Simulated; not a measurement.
A nudged elastic band was laid between two geometries of AlCl₂H₆NSi (11 atoms, charge 0, multiplicity 1).

All numbers below come from RKS PBE0-D4/def2-SVP.

```
movable images  : 5
climbing image  : yes
spring          : 5.0 eV/Å²
optimiser       : quadratic models (default)
start path      : through a guess of the saddle point
force threshold : 0.05 eV/Å
iteration limit : 60
end points      : relaxed
```

Image 0:

```xyz
11
Properties=species:S:1:pos:R:3
Al -0.630 -0.449 -0.525
Si 1.053 -1.279 1.031
Cl -0.296 -0.775 -2.614
Cl -2.679 -0.573 0.081
H 0.030 1.971 0.284
N -0.456 1.584 -0.528
H 2.445 -0.904 0.605
H 0.869 -0.690 2.403
H 1.023 -2.768 1.184
H 0.035 1.892 -1.371
H -1.395 1.990 -0.550
```

Image 6:

```xyz
11
Properties=species:S:1:pos:R:3
Al -0.914 0.145 -0.858
Si 1.201 -1.070 1.227
Cl 0.227 -1.044 -2.178
Cl -2.398 -0.778 0.319
H 0.497 0.124 0.610
N -0.951 1.888 -1.087
H 2.596 -1.038 0.715
H 1.154 -0.827 2.696
H 0.500 -2.323 0.862
H -0.357 2.398 -1.731
H -1.554 2.524 -0.577
```

Question: What changes between the two ends?

Answer: Bonds broken: Al1–Si2, H5–N6. Bonds formed: Si2–H5. AlCl2H6NSi becomes AlCl2H2N + H4Si.

Question: What energy profile does the band end with?

Answer: The forces met the threshold. The highest image is number 3 of 0 to 6, 1.80 eV above the first end and 1.08 eV above the last; the last end lies 0.73 eV above the first. Neighbouring images differ by up to 1.2 eV, so the band resolves the path poorly. A vibrational analysis at the climbing image gives one clearly imaginary mode, 1244i cm⁻¹: a first-order saddle point. The orbitals stay closed-shell, which can raise the energy where a bond breaks towards radicals; this wasn't checked here.

| image | path coordinate (Å) | energy (eV) | Al1–Si2 (Å) | H5–N6 (Å) | Si2–H5 (Å) |
| --- | --- | --- | --- | --- | --- |
| 0 | 0.00 | 0.00 | 2.44 | 1.02 | 3.49 |
| 1 | 0.72 | 0.07 | 2.43 | 1.02 | 3.02 |
| 2 | 1.43 | 0.58 | 2.46 | 1.04 | 2.47 |
| 3 | 2.15 | 1.80 | 2.66 | 1.46 | 1.83 |
| 4 | 2.81 | 1.02 | 3.01 | 2.16 | 1.53 |
| 5 | 3.47 | 0.77 | 3.19 | 2.59 | 1.51 |
| 6 | 4.13 | 0.73 | 3.21 | 2.84 | 1.52 |

Question: What is the geometry of the highest image?

Answer: 
```xyz
11
Properties=species:S:1:pos:R:3
Al -0.872 -0.241 -0.778
Si 1.023 -0.832 0.998
Cl -0.118 -1.117 -2.536
Cl -2.669 -0.875 0.112
H 0.301 0.681 0.254
N -0.503 1.574 -0.576
H 2.445 -0.780 0.543
H 0.932 -0.454 2.441
H 0.552 -2.252 0.873
H 0.032 2.097 -1.266
H -1.123 2.199 -0.064
```

Run time: 2.8 min on 2 threads of Arm Neoverse V1 (shared host), peak memory 0.29 GiB.
